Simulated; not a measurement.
All-electron atom: Ir3+ in [Xe] 4f14 5d6 (the NIST ground configuration).

Method: non-relativistic Kohn-Sham, SOGGA, spin-polarised, spherical densities, point nucleus; open shells are filled with parallel spins first (spin-orbit coupling, left out, can overturn this in heavy ions); relativity is left out, which matters for an element this heavy; computed with a radial shooting solver on a logarithmic mesh with Libxc functionals.

Energy parts (eV):
| part | energy |
|---|---|
| total | -457234.33 |
| kinetic | 457122.14 |
| electron-nucleus | -1086719.76 |
| Hartree | 181120.41 |
| exchange-correlation | -8757.12 |

Orbitals (lengths in bohr, moments of r in powers of bohr; r(max) is where P^2 peaks):
orbital  occ.  eigenvalue (eV)   r(max)      <r^2>       <r^4>
1s up       1        -69277.56  0.01305  0.0005170   6.736e-07
1s down     1        -69277.56  0.01305  0.0005170   6.736e-07
2s up       1        -11521.56  0.07102   0.008063   0.0001090
2s down     1        -11521.25  0.07102   0.008063   0.0001090
2p up       3        -11066.47  0.05509   0.005952  0.00006838
2p down     3        -11066.23  0.05509   0.005952  0.00006837
3s up       1        -2695.935   0.1945    0.05018    0.003746
3s down     1        -2695.804   0.1945    0.05017    0.003746
3p up       3        -2482.620   0.1830    0.04627    0.003324
3p down     3        -2482.488   0.1830    0.04627    0.003323
3d up       5        -2084.421   0.1440    0.03577    0.002231
3d down     5        -2084.211   0.1440    0.03577    0.002231
4s up       1        -583.5461   0.4353     0.2432     0.08531
4s down     1        -583.2943   0.4353     0.2431     0.08522
4p up       3        -492.6831   0.4350     0.2506     0.09291
4p down     3        -492.4142   0.4351     0.2505     0.09276
4d up       5        -326.1067   0.4290     0.2673      0.1136
4d down     5        -325.7803   0.4290     0.2669      0.1132
5s up       1        -110.3531   0.9794      1.296       2.436
5s down     1        -107.8666   0.9752      1.283       2.392
4f up       7        -104.9668   0.3890     0.3318      0.2306
4f down     7        -104.4928   0.3889     0.3286      0.2241
5p up       3         -82.3501    1.043      1.544       3.567
5p down     3         -79.6301    1.038      1.530       3.518
5d up       5         -38.9856    1.262      2.646       11.56
5d down     1         -36.0013    1.255      2.699       12.31

The highest occupied level is 5d down at -36.001 eV. Virial ratio -V/T = 2.00025. Summed over all electrons, <r^2> = 37.80 bohr^2, which gives a Langevin (diamagnetic) susceptibility term of -29.9 x 10^-6 cm^3/mol. The electron density at the nucleus is 3.271e+05 e/bohr^3. The density falls to 0.001 e/bohr^3 at r = 3.32 bohr. Spin moment in Bohr magnetons: 4. The spin density at the nucleus is -3.187 e/bohr^3 (1s -0.055, 2s -0.252, 3s -0.190, 4s 0.238, 5s -2.927). For comparison, the ionisation energy in NIST's Atomic Spectra Database is 40 eV (theoretical). In exact Kohn-Sham theory the highest level is minus the ionisation energy, but local and semilocal functionals leave it too shallow, through self-interaction and a potential that decays too fast; potentials with the right tail come closer.

Run time: the run behind this needed 0.26 s of wall time on one thread (processor not recorded).
